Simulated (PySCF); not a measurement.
Here is a job for PySCF.
```python
from pyscf import gto, scf, dft

mol = gto.M(
    atom='''
C    -0.287286    1.208235   -1.112642
C    -0.253099   -0.049261   -0.254432
C     0.153838   -1.267818   -1.072058
C    -1.593920   -0.276887    0.431907
S     0.985704    0.193790    1.109254
H    -1.051131    1.110377   -1.882389
H    -0.518958    2.078889   -0.503196
H     0.672208    1.373580   -1.599654
H     0.233570   -2.145094   -0.433962
H    -0.592453   -1.464207   -1.840190
H     1.114156   -1.107101   -1.558993
H    -1.548635   -1.154492    1.073162
H    -1.858052    0.582283    1.044695
H    -2.373501   -0.427972   -0.312274
H     2.034344    0.367480    0.308083
''',
    basis='sto-3g',
    charge=0,
    spin=0,
    verbose=4,
)

mf = dft.RKS(mol)
mf.xc = 'blyp'
mf.disp = 'd4'
mf.kernel()
```

Predict the HOMO energy from BLYP-D4/STO-3G run with PySCF.

-1.54 eV

What is the computed HOMO-LUMO gap (BLYP-D4/STO-3G)?

6.61 eV

What Mulliken (on the basis functions themselves) charges in atom order does BLYP-D4/STO-3G give?

C1 -0.23, C2 -0.04, C3 -0.23, C4 -0.23, S5 0.08, H6 0.07, H7 0.08, H8 0.07, H9 0.08, H10 0.07, H11 0.07, H12 0.08, H13 0.08, H14 0.08, H15 -0.03

Give the nuclear repulsion energy at the level BLYP-D4/STO-3G.

245.5455 Eh

Give the dipole moment at the level BLYP-D4/STO-3G.

0.92 D
